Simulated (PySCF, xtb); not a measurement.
Si(GeH3)(H)2(OMe) (CH8GeOSi), SMILES CO[SiH2][GeH3].

GFN2-xTB run with xtb at its own geometry gives an orbital gap of 5.14 eV and a dipole moment of 1.53 D.

Coordinates come from a PBE0-D3(BJ)/def2-SVP optimisation. This is a generated structure with no PubChem entry under its InChIKey; it may be hypothetical. Other conformers were not sampled.

What does M06-2X/def2-TZVP (PySCF) give? (Estimate from the structure and the level; the computed values follow.)

gap 9.31 eV (levels -8.75 and 0.55 eV), dipole 0.93 D.
